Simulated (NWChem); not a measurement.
System: BAsH₆; SMILES of its parts B.[AsH3]

```xyz
8

B      0.0000     0.0000    -1.6954
H      0.8854     0.7938    -1.9632
H      0.2448    -1.1637    -1.9632
H     -1.1302     0.3699    -1.9632
As     0.0000     0.0000     0.3554
H      1.2564    -0.4157     1.0829
H     -0.9882    -0.8803     1.0829
H     -0.2682     1.2960     1.0829
```
Atoms are numbered in this order, from 1.

Computed with NWChem. The geometry was optimised at PBE0/def2-SVP. Vertical excitations in the gas phase.

What does the run give for B3LYP/def2-SVPD, TDA? Quantities: lowest excitation, singlet (eV); oscillator strength of that lowest state; orbital gap (eV).


```
Quantity                                  Result
----------------------------------------  ------
lowest excitation, singlet (eV)             7.04
oscillator strength of that lowest state   0.001
orbital gap (eV)                            7.93
```
